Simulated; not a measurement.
Q: Excited configurations of Pa II: one electron is placed in a higher orbital outside [Rn] 5f2 6d1. The ground configuration is [Rn] 5f2 7s2. Calculated with a radial shooting solver on a logarithmic mesh with Libxc functionals: non-relativistic Kohn-Sham, r2SCAN, spin-polarised, spherical densities, point nucleus; open shells are filled with parallel spins first (spin-orbit coupling, left out, can overturn this in heavy ions); meta-GGA in the generalised Kohn-Sham scheme; relativity is left out, which matters for an element this heavy. Excitation = E - E(ground); binding = E(ion) - E, where the ion is the core of charge +2; n* = 2/sqrt(2 binding) in atomic units, and the quantum defect is n - n*.

| outer orbital | excitation (eV) | binding (eV) | n* | quantum defect | eigenvalue (eV) | <r> (bohr) |
|---|---|---|---|---|---|---|
| 6f | 4.353 | 3.522 | 3.931 | 2.069 | -2.461 | 8.515 |
| 7s | -2.429 | 10.303 | 2.298 | 4.702 | -8.287 | 4.300 |
| 7d | 3.232 | 4.643 | 3.424 | 3.576 | -3.492 | 7.697 |
| 7f | 5.524 | 2.350 | 4.812 | 2.188 | -1.775 | 14.81 |

Estimate the row for 7p.

A: excitation (eV) 0.206; binding (eV) 7.668; n* 2.664; quantum defect 4.336; eigenvalue (eV) -5.994; <r> (bohr) 5.199. The Delta-SCF ionisation energy is 7.875 eV (NIST Atomic Spectra Database: 11.9 eV, semi-empirical). Self-interaction in the functional shifts the binding energies and quantum defects, so they are the method's values and not measured ones. Relativity is left out here, which matters for elements this heavy. Open shells are spherical and high-spin; term and fine-structure splittings are not resolved. A negative excitation energy means that this level of theory puts the configuration below the NIST ground configuration.

Cost: 7 timed runs behind this needed 0.22 to 0.32 s of wall time each (median 0.24 s), on one thread (processor not recorded).
